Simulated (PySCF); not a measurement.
A calculated (B97-3, PySCF 2.14, cc-pVDZ-X2C, the spin-free X2C one-electron Hamiltonian (Gaussian nucleus)) atom or ion has these occupied shells.

```csv
shell,electrons,orbital energy (eV),"rms radius, mean of both spins (bohr)"
1s α,1,-134954.7,0.0138
1s β,1,-134954.7,0.0138
2s α,1,-25911.8,0.0561
2s β,1,-25911.7,0.0561
2p α,3,-21256.0,0.0538
2p β,3,-21256.0,0.0538
3s α,1,-6706.2,0.143
3s β,1,-6705.4,0.143
3p α,3,-5422.5,0.150
3p β,3,-5421.6,0.150
3d α,5,-4317.5,0.138
3d β,5,-4316.6,0.138
4s α,1,-1788.9,0.307
4s β,1,-1788.3,0.307
4p α,3,-1366.0,0.333
4p β,3,-1365.5,0.333
4d α,5,-948.29,0.348
4d β,5,-947.70,0.348
4f α,7,-533.76,0.340
4f β,7,-532.70,0.340
5s α,1,-419.07,0.625
5s β,1,-416.40,0.625
5p α,3,-282.99,0.704
5p β,3,-279.59,0.704
5d α,5,-141.40,0.825
5d β,5,-136.86,0.825
6s α,1,-67.249,1.37
6s β,1,-64.071,1.37
6p α,3,-33.245,1.71
6p β,3,-31.008,1.71
5f α,7,-14.637,1.24
5f β,2,-11.703,1.24
7s α,1,-6.757,3.89
7s β,1,-6.101,3.89
7p α,1,-2.729,5.42
```

Q: Name the element and its charge.

A: Cf (californium, neutral), in [Rn] 5f9 7s2 7p1, one real determinant (an excited configuration).
